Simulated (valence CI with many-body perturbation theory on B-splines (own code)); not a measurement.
# Cm74+: magnetic and hyperfine properties of the levels

Calculated by relativistic CI+MBPT: four valence electrons over a frozen Dirac-Fock core [Ar], radial functions for each j: 7 s, 7 p, 8 d, 6 f, 4 g, 1 h, with the one-electron correlation potential Σ1, the two-electron term Σ2, the three-electron term Σ3, Breit, model QED; selected CI, second order for the rest, scaled by the run's own slope (own B-spline code, finite nucleus).

No measured spectrum was set against this ion. As an estimate, large intervals hold to a few tenths of a per cent, small ones and those within an open d or f shell to about a per cent. Excitations out of the core, of the other parity, are not computed and may begin above about 344 eV (a cautious bound); beyond it only levels of the ground parity were kept, without lifetimes. Only levels of the ground parity were solved; by the run's estimate the other parity begins above the list, which can be wrong where configurations are misplaced.

A/g_I is the dipole constant over the nuclear g factor μ/I (μ in nuclear magnetons, uniformly magnetised nucleus), B/Q the quadrupole constant per barn. Both hold the static response of the core; the bare values leave it out. Large factors of s and p1/2 electrons are usually good to 5 to 10 %; those of open d and f shells near neutrality can be off by tens of per cent, and small factors of p3/2, d and f electrons come from cancelling terms and can be off by a factor of two or in sign, in half-filled shells by more. B is blank for J = 1/2, where it vanishes, and for nearly pure S terms. Energies count from the lowest level. Levels with J = 0 are left out.

Levels are named by their leading jj configuration (3d3/2^4 stands for four electrons in 3d with j = 3/2), which in mixed levels can hold well under half, so a name can repeat and another be missing. Letters in brackets count levels of one name in rising energy.

```csv
Level,E (Ry),g,A/g_I (MHz),A/g_I bare,B/Q (MHz/b),B/Q bare
(3d3/2^3 3d5/2) J=1,17.296,1.481,-29800,-25800,43000,42900
(3d3/2^3 3d5/2) J=4,18.361,1.036,164000,166000,7960,6920
(3d3/2^3 3d5/2) J=2,18.928,1.153,113000,115000,188000,189000
(3d3/2^3 3d5/2) J=3,19.219,1.074,149000,151000,152000,152000
(3d3/2^2 3d5/2^2) J=2 [a],35.376,1.339,22600,25500,78400,78700
(3d3/2^2 3d5/2^2) J=4 [a],35.658,1.116,130000,132000,-71300,-72100
(3d3/2^2 3d5/2^2) J=3 [a],35.939,1.186,96700,98700,32000,32000
(3d3/2^2 3d5/2^2) J=5,36.112,1.070,147000,148000,131000,131000
(3d3/2^2 3d5/2^2) J=6,36.312,1.049,158000,159000,170000,170000
(3d3/2^2 3d5/2^2) J=1,36.932,1.004,184000,185000,34500,34500
(3d3/2^2 3d5/2^2) J=3 [b],37.019,1.019,175000,176000,20300,20300
(3d3/2^2 3d5/2^2) J=4 [b],37.089,1.018,169000,170000,-32100,-31700
(3d3/2^2 3d5/2^2) J=2 [b],37.372,1.051,156000,157000,90200,90400
(3d3/2^2 3d5/2^2) J=2 [c],38.729,0.933,212000,213000,-21500,-21800
(3d3/2^2 3d5/2^2) J=4 [c],39.238,1.155,113000,114000,251000,251000
(3d3/2^2 3d5/2^2) J=2 [d],40.761,1.069,153000,154000,-129000,-129000
```

Cost: the calculation behind this took 20 s on one thread of Intel Xeon at 2.3 GHz. The host was shared with other jobs.
